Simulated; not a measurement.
Results of a calculation; reference values are marked as such.
Species: Bk II. Configuration: [Rn] 5f9 7s1.

Code: a radial shooting solver on a logarithmic mesh with Libxc functionals. Model: Dirac Kohn-Sham, HCTH/407, spin-unpolarised, spherical densities, finite nucleus; open shells fill j = l - 1/2 first; Fermi nuclear charge, rms radius 5.82 fm (estimated from 0.836 A^(1/3) + 0.57 fm).

Energy parts (eV):
| part | energy |
|---|---|
| total | -876613.52 |
| kinetic | 1104987.85 |
| electron-nucleus | -2291182.51 |
| Hartree | 324414.13 |
| exchange-correlation | -14832.99 |

Orbitals (lengths in bohr, moments of r in powers of bohr):
[
 {"orbital": "1s1/2", "occ.": "2", "eigenvalue (eV)": "-131673.9", "<1/r>": "135.0", "<r^2>": "0.0002251", "small-component weight": "1.44e-01"},
 {"orbital": "2s1/2", "occ.": "2", "eigenvalue (eV)": "-25120.73", "<1/r>": "34.57", "<r^2>": "0.003283", "small-component weight": "3.44e-02"},
 {"orbital": "2p1/2", "occ.": "2", "eigenvalue (eV)": "-24307.31", "<1/r>": "34.60", "<r^2>": "0.002229", "small-component weight": "3.46e-02"},
 {"orbital": "2p3/2", "occ.": "4", "eigenvalue (eV)": "-19312.47", "<1/r>": "24.24", "<r^2>": "0.003387", "small-component weight": "2.86e-02"},
 {"orbital": "3s1/2", "occ.": "2", "eigenvalue (eV)": "-6455.392", "<1/r>": "12.50", "<r^2>": "0.02127", "small-component weight": "1.19e-02"},
 {"orbital": "3p1/2", "occ.": "2", "eigenvalue (eV)": "-6075.884", "<1/r>": "12.43", "<r^2>": "0.01897", "small-component weight": "1.19e-02"},
 {"orbital": "3p3/2", "occ.": "4", "eigenvalue (eV)": "-4908.497", "<1/r>": "9.680", "<r^2>": "0.02501", "small-component weight": "1.01e-02"},
 {"orbital": "3d3/2", "occ.": "4", "eigenvalue (eV)": "-4305.012", "<1/r>": "9.587", "<r^2>": "0.01862", "small-component weight": "1.00e-02"},
 {"orbital": "3d5/2", "occ.": "6", "eigenvalue (eV)": "-4075.196", "<1/r>": "9.064", "<r^2>": "0.02022", "small-component weight": "9.57e-03"},
 {"orbital": "4s1/2", "occ.": "2", "eigenvalue (eV)": "-1699.445", "<1/r>": "5.371", "<r^2>": "0.09745", "small-component weight": "4.41e-03"},
 {"orbital": "4p1/2", "occ.": "2", "eigenvalue (eV)": "-1523.898", "<1/r>": "5.267", "<r^2>": "0.09638", "small-component weight": "4.32e-03"},
 {"orbital": "4p3/2", "occ.": "4", "eigenvalue (eV)": "-1210.950", "<1/r>": "4.322", "<r^2>": "0.1226", "small-component weight": "3.63e-03"},
 {"orbital": "4d3/2", "occ.": "4", "eigenvalue (eV)": "-931.2736", "<1/r>": "4.150", "<r^2>": "0.1202", "small-component weight": "3.42e-03"},
 {"orbital": "4d5/2", "occ.": "6", "eigenvalue (eV)": "-874.7102", "<1/r>": "3.965", "<r^2>": "0.1283", "small-component weight": "3.26e-03"},
 {"orbital": "4f5/2", "occ.": "6", "eigenvalue (eV)": "-505.7050", "<1/r>": "3.719", "<r^2>": "0.1181", "small-component weight": "2.92e-03"},
 {"orbital": "4f7/2", "occ.": "8", "eigenvalue (eV)": "-490.2845", "<1/r>": "3.650", "<r^2>": "0.1219", "small-component weight": "2.85e-03"},
 {"orbital": "5s1/2", "occ.": "2", "eigenvalue (eV)": "-390.0712", "<1/r>": "2.423", "<r^2>": "0.4047", "small-component weight": "1.50e-03"},
 {"orbital": "5p1/2", "occ.": "2", "eigenvalue (eV)": "-318.7625", "<1/r>": "2.314", "<r^2>": "0.4336", "small-component weight": "1.40e-03"},
 {"orbital": "5p3/2", "occ.": "4", "eigenvalue (eV)": "-239.8895", "<1/r>": "1.954", "<r^2>": "0.5525", "small-component weight": "1.14e-03"},
 {"orbital": "5d3/2", "occ.": "4", "eigenvalue (eV)": "-134.9799", "<1/r>": "1.735", "<r^2>": "0.6786", "small-component weight": "9.35e-04"},
 {"orbital": "5d5/2", "occ.": "6", "eigenvalue (eV)": "-123.2200", "<1/r>": "1.662", "<r^2>": "0.7287", "small-component weight": "8.79e-04"},
 {"orbital": "6s1/2", "occ.": "2", "eigenvalue (eV)": "-60.7703", "<1/r>": "1.008", "<r^2>": "1.983", "small-component weight": "3.59e-04"},
 {"orbital": "6p1/2", "occ.": "2", "eigenvalue (eV)": "-39.8623", "<1/r>": "0.8920", "<r^2>": "2.490", "small-component weight": "2.85e-04"},
 {"orbital": "6p3/2", "occ.": "4", "eigenvalue (eV)": "-27.6502", "<1/r>": "0.7353", "<r^2>": "3.473", "small-component weight": "2.03e-04"},
 {"orbital": "5f5/2", "occ.": "6", "eigenvalue (eV)": "-11.1209", "<1/r>": "1.121", "<r^2>": "1.817", "small-component weight": "4.34e-04"},
 {"orbital": "5f7/2", "occ.": "3", "eigenvalue (eV)": "-9.6384", "<1/r>": "1.083", "<r^2>": "1.985", "small-component weight": "4.09e-04"},
 {"orbital": "7s1/2", "occ.": "1", "eigenvalue (eV)": "-9.1850", "<1/r>": "0.3378", "<r^2>": "15.52", "small-component weight": "4.26e-05"}
]

The highest occupied level is 7s1/2 at -9.185 eV. For comparison, the ionisation energy in NIST's Atomic Spectra Database is 11.9 eV (semi-empirical). In exact Kohn-Sham theory the highest level is minus the ionisation energy, but local and semilocal functionals leave it too shallow, through self-interaction and a potential that decays too fast; potentials with the right tail come closer.

Beside tabulated values, note that spin-unpolarised runs miss the spin-polarisation part of the exchange energy of open shells.

Cost: the run behind this took 0.28 s on one thread (processor not recorded).
